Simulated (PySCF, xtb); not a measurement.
C₃H₉In, SMILES C[CH](C)[InH2].

GFN2-xTB (xtb 6.7.1) at its own geometry gives an orbital gap of 3.58 eV and a dipole moment of 2.38 D.

The structure is a stationary point at B3LYP-D3(BJ)/def2-SVP. The structure was generated by enumeration; whether it is a known compound was not checked. The def2 effective core potentials stand for the cores of In; spin–orbit coupling is left out.

Problem. What does PBE/def2-TZVP (PySCF) give? (An estimate is asked for; the answer gives what the named calculation found.)

Solution. gap 3.33 eV (levels -5.68 and -2.35 eV), dipole 0.89 D.
